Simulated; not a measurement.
Reactions of `C[CH2][In]([Cl])[Cl]`.

Calculated with an electronic-structure code (gas phase, PBE0-D4/def2-TZVP geometries, no zero-point term in ΔE). CBS: MP2 limit from def2 TZ/QZ plus the TZ coupled-cluster correction, frozen cores. This one scheme is used for every species. DFT in def2-TZVPP. B3LYP here is the variant with VWN-RPA as its local correlation; programs differ in this. Elements past krypton have def2 core potentials. For As, In outer-core shells are correlated without core-valence functions, which leaves a few kJ/mol of doubt a bond. Scalar relativity is left out up to krypton. One conformer a species, not always the lowest.

```tsv
reaction	MP2/CBS(def2) (kJ/mol)	HF/CBS(def2) (kJ/mol)	PBE0-D4 (kJ/mol)	B3LYP-D4 (kJ/mol)	CCSD(T)/CBS(def2) (kJ/mol)
`C[CH2][In]([Cl])[Cl]` + `CCCC(=O)O` → `CCCC(=O)OC` + `[CH3][In]([Cl])[Cl]`	37	16	30	26	31
`C[CH2][In]([Cl])[Cl]` + `CC(C)N` → `CC(C)[NH][In]([Cl])[Cl]` + ethane	-27	-19	-19	-23	-26
`C[CH2][In]([Cl])[Cl]` + `[SiH3]O[SiH2][SiH3]` → `[SiH3][In]([Cl])[Cl]` + `CC[SiH2]O[SiH3]`	-63	-72	-62	-63	-60
`C[CH2][In]([Cl])[Cl]` + CH₃SH → `C[S][In]([Cl])[Cl]` + ethane	-96	-105	-98	-98	-95
`C[CH2][In]([Cl])[Cl]` + `C[NH][AlH][NH2]` → `C[CH2][In]([NH2])[Cl]` + `C[NH][AlH][Cl]`	19	40	27	30	21
`C[CH2][In]([Cl])[Cl]` + `CC(C)BN` → `C[CH2][In]([Cl])[CH](C)C` + `NBCl`	42	81	53	53	48
`C[CH2][In]([Cl])[Cl]` + `C[Si](C)(O)P` → `C[CH2][In]([OH])[Cl]` + `C[Si](C)(P)Cl`	71	104	79	81	75
`C[CH2][In]([Cl])[Cl]` + `B1CO1` → `[Cl][In]([Cl])[CH]1BO1` + ethane	5	0	1	1	4
`C[CH2][In]([Cl])[Cl]` + `O[AsH][SiH3]` → `CO[AsH][SiH3]` + `[CH3][In]([Cl])[Cl]`	46	29	40	35	42
```

Largest T1 diagnostic: 0.016, for `B1CO1`.

Wall times of runs on species here (6 to 19 atoms): PBE0-D4/def2-TZVPP single point (25 runs), 0.35 to 23 s each on 2 to 4 threads, plus one NVIDIA H100 GPU for 6 of the runs; PBE0-D4/def2-TZVP vibrational analysis (20 runs), 7.5 s to 13 min each on 2 to 4 threads, plus one NVIDIA H100 GPU for 2 of the runs. They ran on various AMD EPYC, Arm Neoverse and Intel Xeon processors (where recorded). Some hosts and some GPUs were shared with other jobs. The program was a development build.
